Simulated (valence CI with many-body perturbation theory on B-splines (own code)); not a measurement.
**Sensitivity of CI+MBPT for Og IV**

Computed by configuration interaction combined with many-body perturbation theory (CI+MBPT): five valence electrons over a frozen Dirac-Fock core [Rn] 5f14 6d10, a basis of 6 s, 6 p, 5 d, 3 f, 1 g functions for each j, with the one-electron correlation potential Σ1 (screened to all orders), the two-electron term Σ2, the three-electron term Σ3, Breit, model QED; selected single and double excitations, second order for the rest, scaled by the run's own slope (own B-spline code, finite nucleus).

No measured spectrum was set against this ion. As an estimate, levels hold to about 250 cm⁻¹ or 0.2 % of their energy and the worst to 1 %, as in measured heavy ions of charge 2 to 7. The list stops below the first excitations out of the core. The start configuration was taken from a lighter ion of the sequence.

The reference run has the lowest level (7s^2 7p1/2^2 7p3/2) J=3/2 and an ionisation energy of 32.8924 eV. Its largest variational space holds 10000 state functions.

Levels are named by their leading jj configuration (3d3/2^4 stands for four electrons in 3d with j = 3/2), which in mixed levels can hold well under half, so a name can repeat and another be missing.

Changed runs:
A. QED terms on → off; three-electron term on → off
B. factor on the speed of light 1 → 100; QED terms on → off
C. size limit of the variational space 10000 → 3000; Davidson tolerance 2e-05 → 0.0003; second order for the rest on → off
D. start configuration 7s2 7p3 → 7s2 8p3 (bad on purpose)

Excitation energies of the reference run in cm⁻¹, and shifts in cm⁻¹:

```json
{"Level": "(7s^2 7p1/2^2 8s) J=1/2", "Reference": "84390", "A": "-646", "C": "-547"}
{"Level": "(7s^2 7p1/2 7p3/2^2) J=3/2", "Reference": "91352", "A": "-1342", "C": "+442"}
{"Level": "(7s^2 7p1/2 7p3/2^2) J=5/2", "Reference": "96725", "A": "-1717", "C": "+179"}
{"Level": "(7s^2 7p1/2^2 7d3/2) J=3/2", "Reference": "99317", "A": "-752", "C": "-327"}
{"Level": "(7s^2 7p1/2 7p3/2^2) J=1/2", "Reference": "105556", "A": "-1251", "C": "-186"}
{"Level": "(7s^2 7p1/2^2 7d5/2) J=5/2", "Reference": "107663", "A": "-900", "C": "-113"}
{"Level": "(7s^2 7p1/2^2 8p1/2) J=1/2", "Reference": "113568", "A": "-482", "C": "-424"}
{"Level": "(6f5/2 7s^2 7p1/2^2) J=5/2", "Reference": "122950", "A": "+686", "C": "-53"}
{"Level": "(6f7/2 7s^2 7p1/2^2) J=7/2", "Reference": "127003", "A": "+189", "C": "-451"}
{"Level": "Ionisation energy (eV)", "Reference": "32.8924", "A": "-0.0551", "C": "-0.0796"}
```

Run B ends with another lowest level, (7s^2 7p1/2 7p3/2^2) J=3/2, and an ionisation energy of 36.4980 eV.

Run D: It gave no result: the start configuration must fill the lowest shells above the core. The program said: "8p is not the lowest shell of its kind above the core".

Time and hardware: 4 of the runs behind this took 55 to 99 s of wall time each, on one thread of AMD EPYC 9R45 (Zen 5). The hosts were shared with other jobs, which can slow a run.
